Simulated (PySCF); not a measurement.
## ¹⁹F chemical shifts

Computed data (PySCF 2.14): GIAO PBE0/pcSseg-1 shieldings, geometry: GFN2-xTB. One computed conformer, non-relativistic Hamiltonian, gas phase, averaged over atoms made equivalent by symmetry, fast rotation or ring inversion.

Shieldings were converted by a linear fit to measured shifts: ¹⁹F: δ = 146.13 − 0.903σ +14.6 on sp3 carbon (rms 6.0 ppm, 223 shifts, 7.0 ppm with the 5 outliers that the fit left out vs CFCl3, solution or neat liquid). Occasional misses reach two or three times the rms, and more in compound classes unlike the fitted ones.

(1) Give the ¹⁹F shifts of `Cc1ccc(F)pc1`, `CO[C@H](CF)C(=O)F`.

(2) Order these by ¹⁹F shift, lowest first.
A. CC(C)[SiH2][C@@](F)(Cl)C[SiH3]
B. Cc1pcccc1F
C. Cc1ccc(F)pc1

Results:

(1) 
```csv
compound,environment,δ (ppm)
Cc1ccc(F)pc1,aryl fluorine,-85.5
[CH3:1][O:2][C@H:3]([CH2:4][F:5])[C:6](=[O:7])[F:8],F8: fluorine bonded to C,45.9
[CH3:1][O:2][C@H:3]([CH2:4][F:5])[C:6](=[O:7])[F:8],F5: fluorine on an sp3 carbon,-221.2
```

(2) A (-120.5 ppm, fluorine on an sp3 carbon), B (-96.7 ppm, aryl fluorine), C (-85.5 ppm, aryl fluorine).

Timing: 5 timed runs behind this (PBE0/pcSseg-1 NMR shielding; inputs of 14 to 23 atoms) took 19 s to 2.2 min of wall time each (median 52 s), on one thread of various Arm Neoverse processors (where recorded). Some hosts were shared with other jobs, which can slow a run.
